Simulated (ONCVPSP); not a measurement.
**PBE ONCV dataset for Th (Z = 90), scalar-relativistic all-electron reference.**

```
Element                 : Th
Generator               : ONCVPSP 4.0.1
Type                    : optimised norm-conserving Vanderbilt (ONCV)
Functional              : PBE
Relativity              : scalar-relativistic
Frozen core             : [Xe] 4f14 5d10 6s2
Valence charge          : 10
Reference configuration : 6p6 6d2 7s2
Partial waves           : 7s: rc 3.65 bohr, ncon 4, nbas 8, qcut 1.5 1/bohr, 3 projectors, debl 0.9 Ha; 6p: rc 3.20 bohr, ncon 4, nbas 8, qcut 5.1 1/bohr, 2 projectors, debl 1.9 Ha; 6d: rc 4.00 bohr, ncon 4, nbas 8, qcut 4.6 1/bohr, 1 projector; f scattering state at 0.19 Ha: rc 3.50 bohr, ncon 4, nbas 9, qcut 3.5 1/bohr, 2 projectors, debl 2.8 Ha
Local potential         : polynomial inside 2.25 bohr (lpopt 5, dvloc0 2 Ha)
Core correction         : Teter function, fcfact 1.5, rcfact 1.15
```

In the f channel the program set the typed energies aside and used -0.140, 2.660 Ha.

* Cutoffs needed: 4.7 Ha and 11 Ha (the cutoffs (Ha) at which the residual kinetic energy of the hardest occupied pseudo-wave falls to 1 and 0.1 mHa per electron) The cutoffs count occupied waves only; projector 2 of the f channel, the hardest unoccupied one, needs 37 Ha at the loose tolerance.
* Ghost test: no bound ghost flagged; GHOST(+) flagged for s at 35.4 eV
* Largest excitation error: +31 meV (all-electron minus pseudo) for 6p6 6d1 7s0, out of 4 test configurations
* rms error of d²Exc/dni dnj: 2.61 mHa without and 1.76 mHa with the model core

Cost: the ONCVPSP run behind this took 5.5 s on one thread (processor not recorded).
